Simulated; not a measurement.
Results of a calculation; reference values are marked as such.
The californium ion Cf+, 97 electrons, occupied as [Rn] 5f10 7s1 (the NIST ground configuration). Code: a radial shooting solver on a logarithmic mesh with Libxc functionals. Model: Dirac Kohn-Sham, PBE, spin-unpolarised, spherical densities, finite nucleus; open shells are shared between the two j in proportion to 2j + 1; Fermi nuclear charge, rms radius 5.84 fm (estimated from 0.836 A^(1/3) + 0.57 fm).

Spin-orbit splittings of the eigenvalues, e(l+1/2) - e(l-1/2), with zeta = 2 splitting/(2l+1) and mean radii in bohr:

| shell | occ. | splitting (eV) | zeta (eV) | <r> j=l-1/2 | <r> j=l+1/2 |
|---|---|---|---|---|---|
| 2p | 6 | 5266 | 3511 | 0.04100 | 0.05208 |
| 3p | 6 | 1233 | 822.2 | 0.1250 | 0.1448 |
| 3d | 10 | 240.6 | 96.25 | 0.1244 | 0.1301 |
| 4p | 6 | 331.7 | 221.1 | 0.2858 | 0.3239 |
| 4d | 10 | 59.54 | 23.81 | 0.3182 | 0.3293 |
| 4f | 14 | 16.32 | 4.662 | 0.3131 | 0.3185 |
| 5p | 6 | 84.23 | 56.15 | 0.6090 | 0.6896 |
| 5d | 10 | 12.52 | 5.007 | 0.7581 | 0.7860 |
| 5f | 10 | 1.619 | 0.4626 | 1.173 | 1.221 |
| 6p | 6 | 12.91 | 8.608 | 1.460 | 1.735 |
| 6d | 0 | 0.5934 | 0.2374 | 2.922 | 3.130 |
| 7p | 0 | 1.039 | 0.6929 | 4.486 | 5.192 |

Run time: the calculation behind this took 0.29 s (wall time) on one thread (processor not recorded).
